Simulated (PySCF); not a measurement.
Isomers of C7H9O3P.

All values: PBE0/pcSseg-1 (PySCF) at GFN2-xTB geometries, gas phase, one conformer each.

(1) Rank by the highest IAO charge on any atom, highest value first.
A. `[CH3:1][c:2]1[cH:3][cH:4][c:5]([P:6](=[O:7])([OH:8])[OH:9])[cH:10][cH:11]1` with C4–C5–P6–O7 172°, C5–P6–O8–H 110°, C5–P6–O9–H -149°
B. `[CH3:1][O:2][C:3](=[O:4])[c:5]1[o:6][c:7]([CH3:8])[c:9]([CH3:10])[p:11]1` with C1–O2–C3–O4 0°, O2–C3–C5–O6 180°
C. `[CH2:1]=[C:2]([CH3:3])[P@@:4](=[O:5])([OH:6])[c:7]1[cH:8][cH:9][o:10][cH:11]1` with C1–C2–P4–O5 9°, C2–P4–O6–H -137°, C2–P4–C7–C8 -72°

(2) Rank by LUMO energy, lowest first.
A. `[CH3:1][c:2]1[cH:3][cH:4][cH:5][cH:6][c:7]1[P:8](=[O:9])([OH:10])[OH:11]` with C6–C7–P8–O9 4°, C7–P8–O10–H -129°, C7–P8–O11–H 124°
B. `[CH2:1]=[C:2]([CH3:3])[P@@:4](=[O:5])([OH:6])[c:7]1[cH:8][cH:9][o:10][cH:11]1` with C1–C2–P4–O5 9°, C2–P4–O6–H -137°, C2–P4–C7–C8 -72°
C. `[CH3:1][O:2][C:3](=[O:4])[c:5]1[o:6][c:7]([CH3:8])[c:9]([CH3:10])[p:11]1` with C1–O2–C3–O4 0°, O2–C3–C5–O6 180°

(3) Rank by the lowest Hirshfeld charge on any atom, lowest value first.
A. `[CH3:1][O:2][C:3](=[O:4])[c:5]1[o:6][c:7]([CH3:8])[c:9]([CH3:10])[p:11]1` with C1–O2–C3–O4 0°, O2–C3–C5–O6 180°
B. `[CH3:1][c:2]1[cH:3][cH:4][c:5]([P:6](=[O:7])([OH:8])[OH:9])[cH:10][cH:11]1` with C4–C5–P6–O7 172°, C5–P6–O8–H 110°, C5–P6–O9–H -149°
C. `[CH2:1]=[C:2]([CH3:3])[P@@:4](=[O:5])([OH:6])[c:7]1[cH:8][cH:9][o:10][cH:11]1` with C1–C2–P4–O5 9°, C2–P4–O6–H -137°, C2–P4–C7–C8 -72°

## Answers

(1) A (+1.853 e), C (+1.707 e), B (+0.499 e).

(2) C (-1.83 eV), A (-0.87 eV), B (-0.65 eV).

(3) B (-0.408 e), C (-0.398 e), A (-0.266 e).

All values together:

```tsv
SMILES	μ (D)	HOMO (eV)	LUMO (eV)	lowest IAO charge (e)	highest IAO charge (e)	lowest Hirshfeld charge (e)	highest Hirshfeld charge (e)
Cc1cccc(P(=O)(O)O)c1	1.92	-7.38	-0.88	-0.919 (O)	+1.854 (P)	-0.407 (O)	+0.510 (P)
Cc1ccc(P(=O)(O)O)cc1	2.35	-7.46	-0.85	-0.919 (O)	+1.853 (P)	-0.408 (O)	+0.508 (P)
C=C(C)[P@@](=O)(O)c1ccoc1	2.93	-7.09	-0.65	-0.919 (O)	+1.707 (P)	-0.398 (O)	+0.467 (P)
COC(=O)c1oc(C)c(C)p1	2.65	-6.84	-1.83	-0.461 (O)	+0.499 (C)	-0.266 (O)	+0.177 (C)
Cc1ccccc1P(=O)(O)O	1.66	-7.37	-0.87	-0.921 (O)	+1.846 (P)	-0.405 (O)	+0.515 (P)
```

Conformers: `[CH3:1][c:2]1[cH:3][cH:4][cH:5][c:6]([P:7](=[O:8])([OH:9])[OH:10])[cH:11]1` with C5–C6–P7–O8 178°, C6–P7–O9–H 110°, C6–P7–O10–H -147°; `[CH3:1][c:2]1[cH:3][cH:4][c:5]([P:6](=[O:7])([OH:8])[OH:9])[cH:10][cH:11]1` with C4–C5–P6–O7 172°, C5–P6–O8–H 110°, C5–P6–O9–H -149°; `[CH2:1]=[C:2]([CH3:3])[P@@:4](=[O:5])([OH:6])[c:7]1[cH:8][cH:9][o:10][cH:11]1` with C1–C2–P4–O5 9°, C2–P4–O6–H -137°, C2–P4–C7–C8 -72°; `[CH3:1][O:2][C:3](=[O:4])[c:5]1[o:6][c:7]([CH3:8])[c:9]([CH3:10])[p:11]1` with C1–O2–C3–O4 0°, O2–C3–C5–O6 180°; `[CH3:1][c:2]1[cH:3][cH:4][cH:5][cH:6][c:7]1[P:8](=[O:9])([OH:10])[OH:11]` with C6–C7–P8–O9 4°, C7–P8–O10–H -129°, C7–P8–O11–H 124°.

Time and hardware: 5 timed runs behind this (PBE0/pcSseg-1 NMR shielding; inputs of 20 atoms) took 42 s to 3 min of wall time each (median 60 s), on one thread of various AMD EPYC, Arm Neoverse and Intel Xeon processors (where recorded). Some hosts were shared with other jobs.
